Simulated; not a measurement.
```yaml
crystal:
  periodic: [false, false, false]
  atoms:
    - {symbol: Sr, position_ang: [1.007467, -3.725105, 0.009956]}
    - {symbol: Sr, position_ang: [2.118095, -1.434001, 3.030568]}
    - {symbol: Sr, position_ang: [3.880852, -0.541041, -0.390330]}
    - {symbol: Sr, position_ang: [0.131464, -0.039379, -0.134669]}
    - {symbol: Sr, position_ang: [1.631649, -1.801578, -3.383869]}
    - {symbol: S, position_ang: [-0.298010, -2.111293, 1.955148]}
    - {symbol: S, position_ang: [2.095032, 0.643294, -2.261314]}
    - {symbol: S, position_ang: [-0.589359, -2.331548, -1.887543]}
    - {symbol: S, position_ang: [3.422090, -3.200191, -1.658941]}
    - {symbol: S, position_ang: [2.386263, 0.863601, 1.580937]}
    - {symbol: S, position_ang: [3.640857, -3.034759, 1.226357]}
basis:
  gaussian: {orbitals: def2-SVPD}
total_charge: -1
magnetization: {spin_polarized: true, initial_magnetization: 1}
hamiltonian: {xc: {name: wB97X}}
output: {forces: true}
```

```sh
$ dft run in.yaml --threads 4 --pin off --events-out ev --progress --plain --max-ram 6963MiB
```

(1) Does this run fit into the memory that it is given?

Answers

(1) No. It has 292 basis functions, and the program plans for 8 GiB where 7 GiB are given.

The run behind this (11 atoms in its input) lasted 19 s of wall time on 4 threads of AMD EPYC. The host was shared with other jobs. The program was a development build.
